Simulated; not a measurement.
Reactions of C2H8FNOSi (`CN[SiH](F)OC`).

Isolated molecules relaxed with PBE0-D4/def2-TZVP; ΔE leaves out vibrations. CCSD(T)/CBS adds triple-zeta CCSD(T) − MP2 to the extrapolated MP2 energy (def2 sets, frozen cores). This one scheme is used for every species. Functionals use def2-TZVPP. B3LYP here is the variant with VWN-RPA as its local correlation; programs differ in this. Triplets are unrestricted, without spin–orbit coupling. def2 core potentials past Kr. For In outer-core shells are correlated without core-valence functions, which leaves a few kJ/mol of doubt a bond. One conformer a species, not always the lowest.

| reaction | B3LYP-D4 (kJ/mol) |
| --- | --- |
| `CN[SiH](F)OC` → `CO[Si](C)(N)F` | -89 |
| `CN[SiH](F)OC` + `[SiH3]B[SiH3]` → `CO[SiH](F)[SiH3]` + `CNB[SiH3]` | -95 |
| `CN[SiH](F)OC` → `CO[Si]F` + CH₃NH₂ | 200 |
| `CN[SiH](F)OC` + `CNCN` → `CO[SiH](N)F` + `CNCNC` | -5 |
| `CN[SiH](F)OC` + `FC([SiH3])S` → `CSC(F)[SiH3]` + `CO[SiH](N)F` | -34 |
| `CN[SiH](F)OC` + CH₄ → `CN[SiH](C)F` + CH₃OH | 119 |
| `CN[SiH](F)OC` + `[CH3][InH2]` → `CO[SiH2]F` + `C[NH][InH][CH3]` | 57 |
| `CN[SiH](F)OC` → `[CH2]` (triplet) + `CO[SiH](N)F` | 393 |
| `CN[SiH](F)OC` + H₂S → `CO[SiH](F)S` + CH₃NH₂ | 16 |
| `CN[SiH](F)OC` + `BC(C)F` → `B[SiH](F)OC` + `CNC(C)F` | 114 |

Q: Give the CCSD(T)/CBS values in the same order. (Best estimate.)

A: Computed: -92, -90, 211, -8, -38, 116, 47, 395, 14, 113 kJ/mol.

Largest T1 diagnostic: 0.015, for `C[NH][InH][CH3]`.

Wall times of runs on species here (3 to 15 atoms): PBE0-D4/def2-TZVPP single point (24 runs), 0.25 to 4.3 s each on 2 to 4 threads, plus one NVIDIA H100 GPU for 2 of the runs; PBE0-D4/def2-TZVP vibrational analysis (19 runs), 1.7 s to 3.5 min each on 2 to 4 threads. They ran on various AMD EPYC, Arm Neoverse and Intel Xeon processors (where recorded). Some hosts and some GPUs were shared, and the program was a development build.
